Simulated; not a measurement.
As+, configuration [Ar] 3d10 4s1.75 4p2 4d0.25 (fractional occupations, a model configuration). All-electron calculation, non-relativistic Kohn-Sham, LDA (Slater exchange, Perdew-Wang correlation), spin-unpolarised, spherical densities, point nucleus. Program: a radial shooting solver on a logarithmic mesh with Libxc functionals.

Unscreened Slater integrals over Kohn-Sham orbitals (cm^-1). Empty in this configuration: 5s.

| integral | value |
|---|---|
| F0(4d,4d) | 44156 |
| F2(4d,4d) | 21964 |
| F4(4d,4d) | 14072 |
| F0(4d,4p) | 55376 |
| F2(4d,4p) | 21511 |
| G1(4d,4p) | 22709 |
| G3(4d,4p) | 13495 |
| F0(4d,4s) | 56978 |
| G2(4d,4s) | 12272 |
| F0(4d,3d) | 60432 |
| F2(4d,3d) | 5379.6 |
| F4(4d,3d) | 1898.4 |
| G0(4d,3d) | 1785.7 |
| G2(4d,3d) | 1721.6 |
| G4(4d,3d) | 1227.2 |
| F0(4d,5s) | 40539 |
| G2(4d,5s) | 16921 |
| F0(4p,4p) | 87106 |
| F2(4p,4p) | 45395 |
| F0(4p,4s) | 94753 |
| G1(4p,4s) | 62376 |
| F0(4p,3d) | 113880 |
| F2(4p,3d) | 22501 |
| G1(4p,3d) | 7962.8 |
| G3(4p,3d) | 7081.7 |
| F0(4p,5s) | 47705 |
| G1(4p,5s) | 4846.5 |
| F0(4s,4s) | 105110 |
| F0(4s,3d) | 134360 |
| G2(4s,3d) | 11980 |
| F0(4s,5s) | 48844 |
| G0(4s,5s) | 2703.8 |
| F0(3d,3d) | 300600 |
| F2(3d,3d) | 141460 |
| F4(3d,3d) | 88486 |
| F0(3d,5s) | 52468 |
| G2(3d,5s) | 1440.9 |
| F0(5s,5s) | 38336 |

Derived for the open shells (J is the average intra-shell exchange parameter used in DFT+U). 4p: J = F2/5 = 9079 cm^-1; in LS coupling 1D lies 6 F2/25 = 10890 cm^-1 above 3P. 4d: Racah B = F2/49 - 5 F4/441 = 288.7 cm^-1, C = 35 F4/441 = 1117 cm^-1, C/B = 3.87, F4/F2 = 0.641, J = (F2 + F4)/14 = 2574 cm^-1.

Time and hardware: the calculation behind this needed 0.1 s of wall time on one thread (processor not recorded).
